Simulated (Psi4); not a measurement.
The Psi4 input:
```
memory 2 GB

molecule mol {
0 2
  C     0.776639   -0.108025   -0.026089
  C    -0.679178    0.098557    0.005015
  H     1.445869    0.690591    0.226322
  H     1.184905   -1.087008   -0.181906
  H    -1.085918   -0.072996    1.012042
  H    -0.938840    1.121188   -0.267949
  H    -1.190783   -0.594965   -0.662065
}

set basis sto-3g
set reference uks

energy('tpss')
print_variables()
```

Task: Predict the nuclear repulsion energy that Psi4 1.11 prints. It follows from the geometry alone, not from the functional or basis.

Result: 37.2771 Eh

Task: Give the dipole moment at the level TPSS/STO-3G.

Result: 0.18 D

Task: Give the <S^2> at the level TPSS/STO-3G.

Result: 0.755

The dipole moment and <S^2> belong to the state on which the SCF converged, which isn't shown to be the lowest.

Task: Roughly what does it cost on one core?

Result: very roughly 16 core-seconds.
